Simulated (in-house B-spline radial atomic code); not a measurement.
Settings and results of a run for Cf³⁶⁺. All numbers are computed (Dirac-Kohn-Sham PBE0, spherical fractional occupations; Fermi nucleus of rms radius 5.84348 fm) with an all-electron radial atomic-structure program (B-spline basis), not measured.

Command:
```bash
python run_scf.py task.json out
```
Settings (nuclear radius in fm, mass in u):
```
Z                98
configuration    [Kr] 4d10 4f14 5s2
hamiltonian      dirac
method           pbe0
spin_polarised   False
nucleus          fermi
rms_radius       5.84348
atomic_mass      251.07959
speed_of_light   137.035999084
```

Output (hartree, bohr):
```
 radial grid: 59 intervals, B-splines of order 8, outer radius 3.951 bohr

 iter        energy (Eh)    residual
    1      -32222.643453    7.77e+00
    2      -32403.283766    3.04e+00
    3      -32440.204898    9.24e-01
    4      -32443.815089    2.61e-01
    5      -32444.070758    1.19e-01
    6      -32444.138540    3.32e-03
    7      -32444.138577    6.15e-05
    8      -32444.138577    1.42e-06
    9      -32444.138577    2.90e-08

 total energy                    -32444.13858
 kinetic                           41308.4200
 electron-nucleus                 -82395.7270
 Hartree                            9133.2137
 exact exchange                     -119.7195
 exchange-correlation               -370.3258

 first-order corrections (not in the total)
   Gaunt                            52.5183
   retardation                      -5.4631
   frequency dependence             -1.3443
   self-energy                      44.8957
   Uehling                         -12.4114
   Wichmann-Kroll                    0.7065
   recoil                            0.0393

 orbital      occ     eigenvalue          <r>       <r^2>       <1/r>       r_max    small
 1s1/2      2.000     -5017.2293    0.0124023 0.000218117     137.748    0.007213  1.48e-01
 2s1/2      2.000      -997.1605    0.0511419  0.00317408     35.3804     0.04396  3.53e-02
 2p1/2      2.000      -966.0521    0.0409991  0.00215148     35.3986     0.03076  3.56e-02
 2p3/2      4.000      -772.3027    0.0520631  0.00330635     24.5377     0.04049  2.92e-02
 3s1/2      2.000      -288.6958      0.13335   0.0205221     12.7992      0.1244  1.23e-02
 3p1/2      2.000      -274.2900     0.124717   0.0182871      12.719      0.1146  1.23e-02
 3p3/2      4.000      -228.6250       0.1444   0.0242681     9.83734      0.1337  1.04e-02
 3d3/2      4.000      -206.0243     0.124012   0.0180457      9.7364      0.1023  1.03e-02
 3d5/2      6.000      -197.1061     0.129716   0.0196162       9.195      0.1072  9.84e-03
 4s1/2      2.000      -106.1941     0.285915   0.0923757      5.5426      0.2749  4.65e-03
 4p1/2      2.000       -99.4879     0.282781   0.0910961     5.43912        0.27  4.55e-03
 4p3/2      4.000       -86.8610     0.318519    0.115093     4.46824      0.3053  3.87e-03
 4d3/2      4.000       -76.2674     0.311051    0.111162     4.30679      0.2914  3.67e-03
 4d5/2      6.000       -73.9544     0.321159    0.118245     4.11947      0.3012  3.51e-03
 4f5/2      6.000       -60.0849     0.300756    0.104204     3.89836      0.2504  3.19e-03
 4f7/2      8.000       -59.4332     0.305419    0.107277     3.82859      0.2545  3.12e-03
 5s1/2      2.000       -51.8341     0.542051    0.327598     2.75753      0.5387  1.93e-03
```

Run time, properties included: 1.2 s on 1 thread of Arm Neoverse V2 (shared host).

For the Dirac Hamiltonian the kinetic term is c α·p + (β - 1)c².
